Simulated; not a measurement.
Values are calculated unless marked as measured or tabulated.
Exchange energies: the exact (Fock) value of the Kohn-Sham orbitals and density-functional approximations, in hartree. Species: N3+ [He] 2s2; Am [Rn] 5f7 7s2; Si3+ [Ne] 3s1. Level of theory: non-relativistic Kohn-Sham, LDA (Slater exchange, Perdew-Wang correlation), spin-polarised, spherical densities, point nucleus (a radial shooting solver on a logarithmic mesh with Libxc functionals). Every spin shell is full or empty, so the densities are truly spherical. Functionals are evaluated on that one density, not self-consistently.

| functional | N3+ | Am | Si3+ |
|---|---|---|---|
| exact | -5.09970 | -454.658 | -19.4366 |
| LDA | -4.4501 | -438.72 | -17.802 |
| B88 | -5.0929 | -454.97 | -19.442 |
| PBE | -5.0522 | -453.20 | -19.329 |
| revPBE | -5.1136 | -453.53 | -19.425 |
| RPBE | -5.1307 | -453.66 | -19.455 |
| PW86 | -5.1382 | -452.68 | -19.549 |
| WC | -4.9476 | -452.09 | -19.109 |
| AM05 | -4.5868 | -439.48 | -18.028 |
| EV93 | -5.3329 | -452.18 | -19.734 |
| APBE | -5.1321 | -455.68 | -19.559 |
| SCAN | -5.0823 | -454.74 | -19.497 |

Time and hardware: 3 timed runs behind this needed 0.07 to 0.32 s of wall time each, on one thread (processor not recorded).
